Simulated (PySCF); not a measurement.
# Finite-field polarisability of O⁺ (oxygen, charge +1)

[He] 2s2 2p3, high-spin 4S determinant. All numbers are calculated (PySCF 2.14, no relativity, point nucleus, in def2-TZVPPD). Frozen: 1s2. Energy changes in a uniform field (μhartree):

```json
{"axis": "x", "F (au)": "0.0088", "HF": "-100.596", "MP2": "-97.145", "CCSD": "-97.152", "CCSD(T)": "-97.207"}
{"axis": "x", "F (au)": "0.0176", "HF": "-402.421", "MP2": "-388.637", "CCSD": "-388.664", "CCSD(T)": "-388.883"}
```

(1) Derive α along x at CCSD(T) from the two fields.

(2) And the mean polarisability at each level?

## Answers

(1) With ΔE = −αF²/2 − γF⁴/24, α = −(16 ΔE(F) − ΔE(2F))/(6F²) = 2.510 bohr³.

(2) HF 2.598, MP2 2.509, CCSD 2.509, CCSD(T) 2.510 bohr³.
